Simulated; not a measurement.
Cartesian coordinates (Å):
```xyz
65

As     0.2176    -0.0002    -0.0003
Si    -1.2618    -1.3363     1.3350
Si    -1.2618     1.3352    -1.3363
Si     1.3260    -1.5892    -1.5888
Si     1.3254     1.5887     1.5885
Si    -2.6101    -2.7060    -0.0323
Si    -2.6069    -0.0319    -2.7095
Si    -2.6058     0.0317     2.7085
Si    -2.6092     2.7055     0.0316
Si    -0.0474    -2.9309    -2.9281
Si     0.0667    -2.7142     2.7094
Si     0.0675     2.7121    -2.7109
Si    -0.0467     2.9315     2.9281
Si     2.6845    -2.7706    -0.0702
Si     2.6823    -0.0707    -2.7729
Si     2.6812     0.0691     2.7714
Si     2.6849     2.7683     0.0697
Si    -4.0044    -1.4678    -1.4713
Si    -4.0034     1.4677     1.4709
Si    -1.4885    -4.1582    -1.5232
Si    -1.4856    -1.5260    -4.1586
Si    -1.4831     1.5244     4.1581
Si    -1.4867     4.1581     1.5215
Si     1.4730    -4.1172     1.4392
Si     1.4713    -1.4447     4.1148
Si     1.4704     1.4412    -4.1165
Si     1.4748     4.1146    -1.4411
Si     3.9346    -1.4232     1.4246
Si     3.9352     1.4224    -1.4263
H     -3.4493    -3.5353     0.9160
H     -3.4443     0.9164    -3.5407
H     -3.4432    -0.9164     3.5399
H     -3.4488     3.5350    -0.9163
H      0.6685    -3.8762    -3.8714
H     -0.8950    -3.5397     3.5337
H     -0.8936     3.5385    -3.5350
H      0.6691     3.8767     3.8713
H      3.6737    -3.6285    -0.8260
H      3.6696    -0.8265    -3.6329
H      3.6684     0.8242     3.6320
H      3.6735     3.6271     0.8252
H     -4.6366    -2.4381    -2.4408
H     -5.1052    -0.7430    -0.7491
H     -5.1040     0.7427     0.7485
H     -4.6358     2.4380     2.4403
H     -2.5656    -4.7795    -2.3822
H     -0.7725    -5.2722    -0.8095
H     -2.5636    -2.3842    -4.7796
H     -0.7676    -0.8152    -5.2732
H     -2.5604     2.3803     4.7835
H     -0.7623     0.8116     5.2695
H     -2.5634     4.7826     2.3786
H     -0.7687     5.2701     0.8065
H      0.6961    -5.2173     0.7698
H      2.4649    -4.7522     2.3850
H      0.6935    -0.7790     5.2163
H      2.4652    -2.3897     4.7476
H      0.6907     0.7740    -5.2158
H      2.4629     2.3858    -4.7522
H      0.6985     5.2157    -0.7728
H      2.4676     4.7481    -2.3869
H      4.5174    -2.4106     2.4120
H      5.0927    -0.7446     0.7472
H      5.0951     0.7443    -0.7514
H      4.5157     2.4111    -2.4137
```
Charge 0, spin multiplicity 2.

Problem. Predict the highest occupied spin orbital, vertical electron affinity (Delta-SCF), vertical ionisation energy (Delta-SCF), dipole moment and total energy from PBE-D3(BJ)/def2-SVP.

Solution. 
```
Quantity                                         Value
--------------------------------------  --------------
highest occupied spin orbital                 -3.65 eV
vertical electron affinity (Delta-SCF)         1.88 eV
vertical ionisation energy (Delta-SCF)         5.12 eV
dipole moment                                   0.49 D
total energy                            -10356.5106 Ha
```
